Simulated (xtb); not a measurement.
C4H12AlN2, doublet, geometry from GFN2-xTB (such geometries of metal compounds can be far from the true shape) (the spin is typed, not shown lowest). Base run: GFN2-xTB (xtb).

Input for xtb:
```
$ xtb mol.xyz --gfn 2 --uhf 1 --json

# file mol.xyz
19

Al    -0.77400190    -0.09563900    -0.20362177
N     -0.24218619     1.63728664    -0.04041159
C     -0.88518620     2.72949024    -0.74749863
C      0.87059856     2.09110412     0.76983589
H     -1.27488723     3.48063640    -0.05002821
H     -0.18730929     3.23012582    -1.42984491
H     -1.71644896     2.32762751    -1.33204292
H      1.64875133     2.56056482     0.15527260
H      0.54411526     2.82192820     1.51967494
H      1.30118226     1.23093388     1.28334899
N      0.14904019    -1.64879616     0.01590706
C     -0.48795083    -2.89916095     0.38625844
C      1.58498074    -1.78768221    -0.12383049
H     -0.30737920    -3.67614803    -0.36622903
H     -0.11576717    -3.26757525     1.35011259
H     -1.56488558    -2.73308329     0.46880066
H      2.05071581    -2.10344278     0.81797056
H      1.83969778    -2.52737403    -0.89254956
H      2.00160812    -0.82282692    -0.41446220
```

The base run was repeated with changes; each row names its change, and settings that it needs were set with it.

| change | ΔE vs base (kJ/mol) | dipole (D) | G_solv (kcal/mol) | SCF cycles |
|---|---|---|---|---|
| base | 0.00 | 0.41 | - | 12 |
| acc = 30 | 0.00 | 0.41 | - | 9 |
| gbsa = thf | -23.87 | 0.48 | -5.72 | 12 |
| etemp = 5000 | -25.05 | 0.12 | - | 12 |
| etemp = 3000 | -6.74 | 0.14 | - | 12 |
| etemp = 10000 | -123.7 | 0.64 | - | 12 |
| acc = 0.0001 | 0.00 | 0.41 | - | 20 |
| gbsa = water | -5.62 | 0.49 | -1.39 | 13 |

ALPB and GBSA are two models with their own fitted parameters for each solvent, which aren't always the measured dielectric constant.
